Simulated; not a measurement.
Computed order of ionisation of darmstadtium. At each step one electron was removed from each of the four highest sub-shells of the ion before, moves of one valence electron (up to charge 6) and the configuration listed by NIST were tried, and the lowest configuration was kept. Level of theory: Dirac Kohn-Sham, PBE, spin-unpolarised, spherical densities, finite nucleus; Fermi nuclear charge, rms radius of each element as measured or else 0.836 A^(1/3) + 0.57 fm (a radial shooting solver on a logarithmic mesh with Libxc functionals). Sub-shells are occupied by j as written (lower j first in brackets).

species             lowest configuration found  NIST configuration  margin to the next tried (eV)  IE (eV)  NIST IE (eV)    kind
Ds28+    [Xe] 4f14 5d10 5f(5/2: 3, 7/2: 0) 6s1                   -                          1.779   744.96             -
Ds29+        [Xe] 4f14 5d10 5f(5/2: 3, 7/2: 0)                   -                          5.174   781.52             -
Ds30+        [Xe] 4f14 5d10 5f(5/2: 2, 7/2: 0)                   -                         190.38   818.80             -
Ds31+        [Xe] 4f14 5d10 5f(5/2: 1, 7/2: 0)                   -                         191.20   856.59             -
Ds32+                           [Xe] 4f14 5d10                same                         191.98   1087.6          1087  theory
Ds33+             [Xe] 4f14 5d(3/2: 4, 5/2: 5)                same                         34.240   1127.9          1125  theory
Ds34+             [Xe] 4f14 5d(3/2: 4, 5/2: 4)                same                         34.803   1168.5          1165  theory
Ds35+             [Xe] 4f14 5d(3/2: 4, 5/2: 3)                same                         35.371   1209.5          1208  theory
Ds36+             [Xe] 4f14 5d(3/2: 4, 5/2: 2)                same                         35.944   1250.8          1250  theory
Ds37+             [Xe] 4f14 5d(3/2: 4, 5/2: 1)                same                         36.522   1292.4          1290  theory
Ds38+             [Xe] 4f14 5d(3/2: 4, 5/2: 0)                same                         37.106   1372.0          1369  theory
Ds39+             [Xe] 4f14 5d(3/2: 3, 5/2: 0)                same                         159.81   1415.5          1412  theory

Reference values: NIST Atomic Spectra Database (exp. = measured, semi-emp. = semi-empirical, theory = theoretical value adopted there). Spin polarisation and multiplet splitting are left out, so open shells lie too high by an amount that depends on their filling.

Beside tabulated values, note that spin-unpolarised runs miss the spin-polarisation part of the exchange energy of open shells.

Timing: 13 timed runs behind this needed 0.11 to 0.14 s of wall time each (median 0.12 s), on one thread (processor not recorded).
